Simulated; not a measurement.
Si2+, configuration [Ne] 3s1 3d1 (not the ground configuration).

Calculated with a radial shooting solver on a logarithmic mesh with Libxc functionals: non-relativistic Kohn-Sham, PBEsol, spin-unpolarised, spherical densities, point nucleus.

Energy parts (hartree):
| part | energy |
|---|---|
| total | -287.13497 |
| kinetic | 286.69145 |
| electron-nucleus | -674.51032 |
| Hartree | 120.08017 |
| exchange-correlation | -19.39626 |

Orbitals (lengths in bohr, moments of r in powers of bohr):
orbital  occ.  eigenvalue (hartree)   <1/r>
1s          2             -66.31657   13.55
2s          2              -6.02745   2.571
2p          6              -4.44991   2.466
3s          1              -1.11660  0.7075
3p          0              -0.81942  0.6133
3d          1              -0.44755  0.4243
4s          0              -0.39262  0.3067

The highest occupied level is 3d at -12.179 eV. The configuration is held as typed, so some empty levels lie below it. Virial ratio -V/T = 2.00155. Summed over all electrons, <r^2> = 16.88 bohr^2, which gives a Langevin (diamagnetic) susceptibility term of -13.4 x 10^-6 cm^3/mol. The density falls to 0.001 e/bohr^3 at r = 3.94 bohr. The electron density at the nucleus is 1761 e/bohr^3.

Run time: the calculation behind this needed 0.07 s (wall time) on one thread (processor not recorded).
